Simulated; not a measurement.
Values are calculated unless marked as measured or tabulated.
All-electron atom: Cs7+ in [Kr] 4d10 5s1.5 6s0.5 (fractional occupations, a model configuration). Code: a radial shooting solver on a logarithmic mesh with Libxc functionals. Model: scalar-relativistic Kohn-Sham, LDA (Slater exchange, Perdew-Wang correlation), spin-polarised, spherical densities, finite nucleus; open shells are filled with parallel spins first (spin-orbit coupling, left out, can overturn this in heavy ions); Fermi nuclear charge, rms radius 4.8041 fm.

Unscreened Slater integrals over Kohn-Sham orbitals (hartree). They are taken over the spin-up orbitals.

F0(6s,6s): 0.31662
F0(6s,5s): 0.38066
G0(6s,5s): 0.025995
F0(6s,4d): 0.41562
G2(6s,4d): 0.021996
F0(6s,4p): 0.41984
G1(6s,4p): 0.017169
F0(5s,5s): 0.58481
F0(5s,4d): 0.70320
G2(5s,4d): 0.089689
F0(5s,4p): 0.71597
G1(5s,4p): 0.060576
F0(4d,4d): 1.0961
F2(4d,4d): 0.55835
F4(4d,4d): 0.37279
F0(4d,4p): 1.1531
F2(4d,4p): 0.59057
G1(4d,4p): 0.75192
G3(4d,4p): 0.46861
F0(4p,4p): 1.2211
F2(4p,4p): 0.64103

Cost: the calculation behind this took 0.2 s of wall time on one thread (processor not recorded).
